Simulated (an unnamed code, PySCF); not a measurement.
This PySCF input computes a PBE0/def2-TZVPD energy:

```python
from pyscf import gto, scf, dft

mol = gto.M(
    atom='''
    C    -0.00000000   -0.00000000   -0.69355328
    F     0.00000000    0.00000000    0.46236885
    ''',
    basis='def2-tzvpd',
    charge=1,
    spin=0,
    verbose=4,
)

mf = dft.RKS(mol, xc='pbe0').density_fit(auxbasis='def2-universal-jkfit')
mf.grids.level = 3
mf.conv_tol = 1e-9
mf.max_cycle = 100
mf.max_memory = 1500
mf.kernel()
if not mf.converged:
    mf = mf.newton()
    mf.kernel(mf.make_rdm1())
mf.analyze()
```

Task: Write the same calculation for the unnamed code and say what it gives.

Result: 
Unnamed-code input:
```yaml
crystal:
  periodic: [false, false, false]
  atoms:
    - {symbol: C, position_ang: [-0.00000000, -0.00000000, -0.69355328]}
    - {symbol: F, position_ang: [0.00000000, 0.00000000, 0.46236885]}
basis:
  gaussian:
    orbitals: def2-TZVPD
hamiltonian:
  xc: {name: PBE0}
total_charge: 1
output: {forces: true}
```
It gives -137.35254 Eh, and PySCF -137.35254 Eh, a difference of 0.00 mEh, from the treatment of integrals and grids.
